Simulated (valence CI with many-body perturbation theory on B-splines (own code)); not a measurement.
**Forbidden lines of Pa17+**

Computed by configuration interaction combined with many-body perturbation theory (CI+MBPT): six valence electrons over a frozen Dirac-Fock core [Xe] 4f14, a basis of 7 s, 7 p, 8 d, 6 f, 4 g, 1 h functions for each j, with the one-electron correlation potential Σ1, the two-electron term Σ2, the three-electron term Σ3, Breit, model QED; selected CI, second order for the rest, scaled by the run's own slope (own B-spline code, finite nucleus).

No measured spectrum was set against this ion. As an estimate, terms of the open shell hold to 2 to 4 % of their energy, and close levels can change places. Not all symmetries were solved, so the list stops early. Among the levels kept, up to 660 cm⁻¹ of a level comes from second order outside the variational space, and about a tenth of that is noise between levels of different J, which matters for small intervals. Only levels of the ground parity were solved; by the run's estimate the other parity begins above the list, which can be wrong where configurations are misplaced.

Lines 1 to 5 of 5 in falling wavelength, among levels below 64420 cm⁻¹, chosen from the decays that carry over 1 % of a level's rate. Wavelengths and rates use the calculated energies, so an error of 2000 cm⁻¹ moves a line at 867.5 nm by 17 % and its rate by three times that or more. Electric multipoles are in the length gauge, E1 and E2 with the static RPA response of the core. S is in atomic units (e²a₀⁴ for E2 and M2, e²a₀⁶ for E3), for M1 in squared Bohr magnetons. Weak lines are less certain than strong ones. Lines between different terms over intervals too small for the method are left out, as are lines whose strength nearly cancels.

Levels are named by their leading jj configuration (3d3/2^4 stands for four electrons in 3d with j = 3/2), which in mixed levels can hold well under half, so a name can repeat and another be missing.

```
λ vac (nm)                  Upper                  Lower  Type   A (s⁻¹)  S (a.u.)
     867.5  (5d3/2^4 5d5/2^2) J=2  (5d3/2^4 5d5/2^2) J=4    E2  1.70e-03  3.72e-01
     398.8  (5d3/2^4 5d5/2^2) J=0  (5d3/2^4 5d5/2^2) J=2    E2  2.82e-01  2.54e-01
     220.5  (5d3/2^3 5d5/2^3) J=3  (5d3/2^4 5d5/2^2) J=2    M1  1.09e+03  3.03e+00
     175.8  (5d3/2^3 5d5/2^3) J=3  (5d3/2^4 5d5/2^2) J=4    M1  3.99e+03  5.63e+00
     160.3  (5d3/2^3 5d5/2^3) J=4  (5d3/2^4 5d5/2^2) J=4    M1  5.27e+03  7.25e+00
```

Run time: the calculation behind this needed 38 min on one thread of Intel Xeon at 2.3 GHz. The host was shared, so the time is rough.
